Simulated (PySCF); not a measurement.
Gas-phase XPS of `C[N](C)[GaH2]`, computed

Compound: C2H8GaN.
Bonds: C1–N2, N2–C3, N2–Ga4. Hydrogens: H5, H6, H7 on C1; H8, H9, H10 on C3; H11, H12 on Ga4.

Theory: delta-SCF UKS SCAN, pcX-2 on the ionised atom, pcseg-1 elsewhere, spin-free X2C (PySCF 2.14.0). Each binding energy is the total energy of the core-ionised species, with the hole localised on one atom, minus that of the ground state; both are solved self-consistently, so orbital relaxation is included.

Q: Give the core binding energies atom by atom.

A: 
| atom(s) | bonded to | level | binding energy (eV) | count |
| --- | --- | --- | --- | --- |
| C1/C3 | N and 3 H | C 1s | 291.34 | 2 |
| N2 | 2 C and Ga | N 1s | 404.00 | 1 |

Q: Which photon energy gives electrons from C 1s of C1/C3 a kinetic energy of 150 eV, and what is their de Broglie wavelength?

A: hν = 291.34 + 150 = 441.34 eV, recoil neglected; λ = 12.264 Å/√(E/eV) = 1.00 Å.

Atoms equivalent by their bonding share one computed value, that of the first of them. No level of gallium is listed. Geometry: PBE0-D3(BJ)/def2-SVP; no solvent, vibrations or thermal averaging.

Time and hardware: the PySCF run behind this (12 atoms in its input) took 56 s of wall time on one thread (processor not recorded).
